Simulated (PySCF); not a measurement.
Someone meant to run CASSCF(8,9)/STO-3G in PySCF on CH4OTe, singlet, geometry from GFN2-xTB (all electrons, no relativity).

The PySCF input:
```python
from pyscf import gto, scf, mcscf
import numpy

mol = gto.M(
    atom='''
Te    0.17046173   -0.08803363    0.32544787
C    -0.04528489    1.67357306   -0.90134666
H    -1.07097977    2.02173367   -0.89697741
H     0.26022256    1.43923640   -1.91239212
H     0.60049512    2.43744757   -0.49027889
O    -0.82723503   -1.26206008   -0.93472456
H    -1.76415840   -1.26562657   -0.73776463
''',
    basis='sto-3g',
    verbose=4,
)

mf = scf.RHF(mol)
mf.kernel()
mc = mcscf.CASSCF(mf, 42, 8)
mc.fix_spin_(ss=0.0)
mc.kernel()
occ = numpy.linalg.eigvalsh(mc.fcisolver.make_rdm1(mc.ci, mc.ncas, mc.nelecas))[::-1]
ss = mc.fcisolver.spin_square(mc.ci, mc.ncas, mc.nelecas)[0]
print('natural occupations', occ.round(4), ' <S^2>', round(ss, 4))
```

It wrote (shortened):

```
method = RHF
initial guess = minao
damping factor = 0
level_shift factor = 0
DIIS = <class 'pyscf.scf.diis.CDIIS'>
diis_start_cycle = 1
diis_space = 8
diis_damp = 0
SCF conv_tol = 1e-09
SCF conv_tol_grad = None
SCF max_cycles = 50
direct_scf = True
direct_scf_tol = 1e-13
Set gradient conv threshold to 3.16228e-05
Initial guess from minao.
init E= -6640.38295433741
  HOMO = -0.482597176712248  LUMO = -0.247492869340726  gap/eV = 6.39751
cycle= 1 E= -6660.5759693491  delta_E= -20.2  |g|= 0.432  |ddm|= 3.29
  HOMO = -0.172382938959863  LUMO = 0.299568409475428  gap/eV = 12.84245
cycle= 2 E= -6660.66302455629  delta_E= -0.0871  |g|= 0.135  |ddm|= 0.903
  HOMO = -0.208225532151661  LUMO = 0.279398319874347  gap/eV = 13.26892
cycle= 3 E= -6660.66992601145  delta_E= -0.0069  |g|= 0.0311  |ddm|= 0.229
  HOMO = -0.223741957376541  LUMO = 0.270090549234324  gap/eV = 13.43787
cycle= 4 E= -6660.67049911013  delta_E= -0.000573  |g|= 0.00375  |ddm|= 0.072
  HOMO = -0.224547747290423  LUMO = 0.269365878777103  gap/eV = 13.44007
cycle= 5 E= -6660.67050796258  delta_E= -8.85e-06  |g|= 0.000701  |ddm|= 0.00919
  HOMO = -0.22450665247496  LUMO = 0.269254436427833  gap/eV = 13.43592
cycle= 6 E= -6660.67050832503  delta_E= -3.62e-07  |g|= 0.000247  |ddm|= 0.00169
  HOMO = -0.224538561746077  LUMO = 0.269262433144887  gap/eV = 13.43701
cycle= 7 E= -6660.67050838601  delta_E= -6.1e-08  |g|= 8.64e-05  |ddm|= 0.000794
  HOMO = -0.224537915059472  LUMO = 0.269254955210827  gap/eV = 13.43679
cycle= 8 E= -6660.67050839818  delta_E= -1.22e-08  |g|= 2.54e-05  |ddm|= 0.000455
  HOMO = -0.224537928881922  LUMO = 0.269256572029964  gap/eV = 13.43683
cycle= 9 E= -6660.67050839931  delta_E= -1.13e-09  |g|= 4.65e-06  |ddm|= 0.000159
  HOMO = -0.224537652043309  LUMO = 0.269256580308174  gap/eV = 13.43683
cycle= 10 E= -6660.67050839934  delta_E= -3e-11  |g|= 1.15e-06  |ddm|= 2.34e-05
  HOMO = -0.224537727113198  LUMO = 0.269256487752471  gap/eV = 13.43682
Extra cycle  E= -6660.67050839935  delta_E= -1.27e-11  |g|= 6.04e-07  |ddm|= 3.65e-06
converged SCF energy = -6660.67050839935
Traceback (most recent call last):
  File "input.py", line 22, in <module>
  File "site-packages/pyscf/mcscf/mc1step.py", line 870, in kernel
  File "site-packages/pyscf/mcscf/casci.py", line 878, in check_sanity
AssertionError
```

### Question
Find the mistake and give the fix.

### Answer
The active space reaches past the basis. The run stops with an error: `AssertionError`. Mend: 9 orbitals.
```diff
 mf.kernel()
-mc = mcscf.CASSCF(mf, 42, 8)
+mc = mcscf.CASSCF(mf, 9, 8)
 mc.fix_spin_(ss=0.0)
```
The mended run converges to -6660.74809 Eh.
